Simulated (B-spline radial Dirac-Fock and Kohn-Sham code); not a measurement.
# M4 emission of Lr⁺

System: lawrencium as Lr⁺ in the configuration [Rn] 5f14 7s2.

Calculated with a radial atomic solver, using one-electron (LDA, Dirac) transition rates at Dirac-Fock energies.

```csv
line,multipole,energy (eV),width (meV),share (%)
Mζ2 (M4-N2),E1,3205.7,15.3,3.92
M4-N3,E1,3652.3,1.12,0.288
Mβ (M4-N6),E1,4498.2,328,84.1
M4-O2,E1,4749.1,3.83,0.982
M4-O3,E1,4865.4,0.284,0.0728
M4-P2,E1,5133.5,0.659,0.169
M4-O6,E1,5166.1,40.5,10.4
```

The listed lines hold 99.9 % of the radiative rate. The radiative width is 0.390 eV in the length form and 0.393 eV in the velocity form; the two differ because the transition energies are not eigenvalue differences of the potential that gave the orbitals.
